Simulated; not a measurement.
The numbers below are computed, except where a source is named.
Species: Nb13+. Configuration: [Ar] 3d10 (the NIST ground configuration).

Level of theory: Dirac Kohn-Sham, PBE, spin-unpolarised, spherical densities, finite nucleus; Fermi nuclear charge, rms radius 4.324 fm (a radial shooting solver on a logarithmic mesh with Libxc functionals).

Energy parts (Ry):
part                        energy
total                  -7526.24224
kinetic                 7793.33773
electron-nucleus      -17592.57229
Hartree                 2494.37588
exchange-correlation    -221.38356

Orbitals (lengths in bohr, moments of r in powers of bohr; r(max) is where P^2 peaks):
orbital  occ.  eigenvalue (Ry)   r(max)      <r>  small-component weight
1s1/2       2        -1402.433  0.02349  0.03609                2.23e-02
2s1/2       2        -213.3602   0.1332   0.1576                4.56e-03
2p1/2       2        -197.5451   0.1038   0.1345                4.57e-03
2p3/2       4        -190.4881   0.1075   0.1389                4.42e-03
3s1/2       2        -51.60912   0.3941   0.4388                1.22e-03
3p1/2       2        -45.63116   0.3812   0.4330                1.17e-03
3p3/2       4        -44.46111   0.3902   0.4429                1.14e-03
3d3/2       4        -33.92050   0.3294   0.4196                1.03e-03
3d5/2       6        -33.69821   0.3321   0.4228                1.02e-03
4s1/2       0        -20.65247   0.9422   0.9872                3.94e-04
4p1/2       0        -18.62884   0.9738    1.023                3.67e-04
4p3/2       0        -18.35426   0.9900    1.038                3.61e-04

The highest occupied level is 3d5/2 at -458.49 eV. The electron density at the nucleus is 8.231e+04 e/bohr^3.

Time and hardware: the calculation behind this took 0.08 s (wall time) on one thread (processor not recorded).
